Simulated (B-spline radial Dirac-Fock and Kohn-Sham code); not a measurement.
# Auger decay of the 4d5/2 hole in Th

System: the free thorium atom, configuration [Rn] 6d2 7s2.

Input file task.json (cfg lists n, l and occupation; rrms is the nuclear radius in fm):

```json
{"items": [{
  "Z": 90,
  "q": 0,
  "cfg": [[1, 0, 2], [2, 0, 2], [2, 1, 6], [3, 0, 2], [3, 1, 6], [3, 2, 10], [4, 0, 2], [4, 1, 6], [4, 2, 10], [4, 3, 14], [5, 0, 2], [5, 1, 6], [5, 2, 10], [6, 0, 2], [6, 1, 6], [6, 2, 2], [7, 0, 2]],
  "A": 232,
  "rrms": 5.7848,
  "do": ["binding", "quiet", "decay"],
  "holes": ["K", "L1", "L2", "L3", "M1", "M2", "M3", "M4", "M5", "N1", "N2", "N3", "N4", "N5", "N6", "N7"]
}]}
```

Launch: `python xray_run.py task.json out`

Model: independent-particle rates on relativistic LDA orbitals of the hole state (multipoles up to L = 3, Coulomb Auger matrix elements, transition energies from Dirac-Fock). Program: a radial B-spline solver. Kinetic energies are configuration averages from the vacuum level; the two-hole energies are estimated from single-hole states.

```tsv
transition	kinetic energy (eV)	width (meV)	share (%)
N5-N6O1	5.91	79.6	1.2
N5-N7O1	15.19	773	11.7
N5-N6O2	69.58	55.1	0.8
N5-N7O2	78.61	818	12.4
N5-N6O3	117.4	105	1.6
N5-N7O3	126.8	771	11.7
N5-O1O3	168.4	23.0	0.3
N5-N6O4	214.8	48.1	0.7
N5-N6O5	221.9	700	10.6
N5-N7O4	223.8	720	11.0
N5-O2O3	229.6	24.7	0.4
N5-N7O5	231.3	1320	20.0
N5-O1O4	262.9	19.8	0.3
N5-O1O5	270.0	92.2	1.4
N5-N7P1	279.6	153	2.3
N5-N7P2	300.8	134	2.0
N5-N7P3	309.9	122	1.9
N5-O2O5	332.4	75.6	1.1
N5-N7P5	332.8	22.1	0.3
N5-N7Q1	334.1	22.9	0.3
N5-O3O5	380.6	102	1.5
N5-O4O5	475.0	98.5	1.5
N5-O5O5	482.3	110	1.7
```

Coster-Kronig rates are the weakest part of this model and often come out 1.5 to 2.5 times too large. The listed channels hold 97 % of the non-radiative rate. Summed by principal shells, of 6.58 eV in all: NNO 81.9 %, NOO 9.1 %, NNP 7.5 %, NOP 1.1 %, NNQ 0.4 %.

Values without a named source are computed, but for edge energies of neutral atoms, which are taken from tables.
